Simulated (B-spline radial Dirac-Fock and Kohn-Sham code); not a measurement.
# Relativistic shifts of the levels of Es¹³⁺

System: the Es¹³⁺ ion in the configuration 1s2 2s2 2p6 3s2 3p6 3d10 4s2 4p6 4d10 4f14 5s2 5p6 5d10 5f4 6s2 6p2.

Both columns are ΔSCF binding energies of the configuration average from a radial B-spline solver: non-relativistic Hartree-Fock with a point nucleus, and Dirac-Fock with a finite nucleus and the Coulomb interaction alone, averaged over the two j levels with weights 2j+1.

| shell | Hartree-Fock (eV) | Dirac-Fock (eV) | shift (eV) | shift (%) |
| --- | --- | --- | --- | --- |
| 1s | 117889.2 | 139607.4 | +21718.21 | +18.42 |
| 2s | 21110.3 | 27190.7 | +6080.40 | +28.80 |
| 2p | 20455.4 | 22566.4 | +2110.96 | +10.32 |
| 3s | 5696.9 | 7280.2 | +1583.26 | +27.79 |
| 3p | 5372.5 | 5983.0 | +610.48 | +11.36 |
| 3d | 4772.8 | 4740.2 | -32.60 | -0.68 |
| 4s | 1710.3 | 2155.0 | +444.69 | +26.00 |
| 4p | 1555.3 | 1720.4 | +165.07 | +10.61 |
| 4d | 1267.6 | 1254.4 | -13.23 | -1.04 |
| 4f | 865.0 | 812.0 | -52.99 | -6.13 |
| 5s | 573.6 | 691.6 | +118.08 | +20.59 |
| 5p | 506.8 | 546.1 | +39.28 | +7.75 |
| 5d | 386.6 | 379.7 | -6.93 | -1.79 |
| 5f | 246.4 | 233.9 | -12.52 | -5.08 |
| 6s | 237.9 | 271.6 | +33.71 | +14.17 |
| 6p | 215.4 | 226.2 | +10.75 | +4.99 |

Relativity binds 1s, 2s, 2p, 3s, 3p, 4s, 4p, 5s, 5p, 6s, 6p more strongly, among those listed most of all 2s in relative terms, and 3d, 4d, 4f, 5d, 5f more weakly, because the contracted s and p shells screen the nucleus better.

Values without a named source are computed, but for edge energies of neutral atoms, which are taken from tables.
